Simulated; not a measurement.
The numbers below are computed, except where a source is named.
Problem. Species: Po23+. Configuration: [Kr] 4d10 4f14 6s1 (not the ground configuration). Code: a radial shooting solver on a logarithmic mesh with Libxc functionals. Model: scalar-relativistic Kohn-Sham, PBEsol, spin-polarised, spherical densities, point nucleus; open shells are filled with parallel spins first (spin-orbit coupling, left out, can overturn this in heavy ions). Some entries of the table are withheld. Estimate them.

| orbital | occ. | eigenvalue (hartree) | <r> (bohr) | <r^2> (bohr^2) |
|---|---|---|---|---|
| 1s up | 1 | -3449.686 | 0.01553 | 0.0003353 |
| 1s down | 1 | -3449.681 | 0.01553 | 0.0003353 |
| 2s up | 1 | -640.6245 | 0.06535 | 0.005069 |
| 2s down | 1 | -640.6212 | 0.06535 | 0.005069 |
| 2p up | 3 | -549.6416 | 0.05966 | 0.004356 |
| 2p down | 3 | -549.6385 | 0.05966 | 0.004356 |
| 3s up | 1 | -171.6032 | 0.1685 | 0.03250 |
| 3s down | 1 | -171.5998 | 0.1685 | 0.03250 |
| 3p up | 3 | -145.6961 | 0.1709 | 0.03387 |
| 3p down | 3 | -145.6926 | 0.1709 | 0.03387 |
| 3d up | 5 | -120.1762 | 0.1548 | 0.02804 |
| 3d down | 5 | -120.1729 | 0.1548 | 0.02804 |
| 4s up | 1 | -55.82587 | 0.3677 | 0.1524 |
| 4s down | 1 | -55.82022 | 0.3677 | 0.1524 |
| 4p up | 3 | -47.26928 | 0.3915 | 0.1737 |
| 4p down | 3 | -47.26293 | 0.3914 | 0.1737 |
| 4d up | 5 | -37.64277 | 0.4065 | 0.1898 |
| 4d down | 5 | -37.63558 | 0.4064 | 0.1897 |
| 4f up | 7 | -27.06038 | 0.4075 | 0.1939 |
| 4f down | 7 | -27.05291 | 0.4074 | 0.1938 |
| 5s up | 0 | -25.11899 | 0.7282 | 0.5902 |
| 5s down | 0 | -25.10396 | 0.7276 | 0.5890 |
| 5p up | 0 | -22.11075 | 0.7871 | 0.6915 |
| 5p down | 0 | -22.09153 | 0.7853 | 0.6879 |
| 5d up | 0 | -18.52584 | (1) | (2) |
| 5d down | 0 | -18.49176 | (3) | (4) |
| 5f up | 0 | -14.75809 | 0.9543 | 1.034 |
| 5f down | 0 | -14.69138 | 0.9435 | 1.011 |
| 6s up | 1 | (5) | 1.226 | 1.668 |
| 6s down | 0 | (6) | 1.218 | 1.648 |

Solution. 
(1) 5d up <r> (bohr): 0.8599
(2) 5d up <r^2> (bohr^2): 0.8304
(3) 5d down <r> (bohr): 0.8551
(4) 5d down <r^2> (bohr^2): 0.8208
(5) 6s up eigenvalue (hartree): -14.66114
(6) 6s down eigenvalue (hartree): -14.47244

Cost: the calculation behind this needed 0.38 s of wall time on one thread (processor not recorded).
